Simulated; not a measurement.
Cost and result up the ladder for InMe2F (C2H6FIn) (10 atoms). The state is a singlet with charge 0. Geometry: B3LYP-D4/def2-SVP.

```xyz
10

In   -0.247    0.027    0.368
C     1.323   -1.435    0.669
H     2.304   -0.940    0.633
H     1.285   -2.202   -0.118
H     1.181   -1.903    1.653
C    -1.021    1.402   -1.116
H    -1.400    0.840   -1.983
H    -0.227    2.082   -1.457
H    -1.839    1.980   -0.666
F    -1.359    0.147    2.018
```

The program on 4 threads of Intel Xeon on a shared host. Times are rough, and most runs start from the orbitals of an earlier one. ωB97X-V/def2-TZVP serves as the yardstick here, not as an exact answer. Differences are given only for rows in sets of like size (and for xTB, whose basis is part of the method), since another set adds its own error. Binding counts from free atoms at the same level (In doublet, C triplet, H doublet, F doublet; other spins of the atoms weren't run), without zero-point energy or a counterpoise term.

In the def2 sets In takes a core potential; there is no spin–orbit coupling. Correlated methods freeze 7 core orbitals; core or outer-core shells of In are correlated, in sets that lack core-valence functions.

Correlated methods converge slowly with the basis.

```tsv
level	functions	binding energy per atom (eV)	difference from ωB97X-V/def2-TZVP (eV)
CAM-B3LYP-D4/def2-TZVP	179	3.57	0.00
PBE-D4/def2-TZVP	179	3.61	0.04
CCSD(T)/def2-TZVPP	227	3.50	-0.07
r2SCAN-D4/def2-TZVP (with forces)	179	3.57	0.00
BLYP-D4/def2-TZVP	179	3.54	-0.04
ωB97X-V/def2-TZVP	179	3.57	0.00
PBE0-D4/def2-SVP	98	3.55	–
r2SCAN0-D4/def2-TZVP	179	3.52	-0.06
r2SCANh-D4/def2-TZVP	179	3.55	-0.03
PBE-D4/def2-SVP	98	3.61	–
MP2/def2-TZVP	179	3.48	-0.09
PBE0-D4/def2-TZVP	179	3.55	-0.02
```

**Question.** Estimate how long each takes.

**Answer.** PBE-D4/def2-SVP 1.2 s; PBE0-D4/def2-SVP 1.6 s; BLYP-D4/def2-TZVP 2.2 s; PBE-D4/def2-TZVP 2.3 s; PBE0-D4/def2-TZVP 3.2 s; r2SCAN-D4/def2-TZVP (with forces) 3.8 s; CAM-B3LYP-D4/def2-TZVP 3.8 s; MP2/def2-TZVP 3.8 s; r2SCANh-D4/def2-TZVP 3.9 s; r2SCAN0-D4/def2-TZVP 4.2 s; ωB97X-V/def2-TZVP 8 s; CCSD(T)/def2-TZVPP 5.2 min. On shared hardware such times vary by a factor of up to 3.
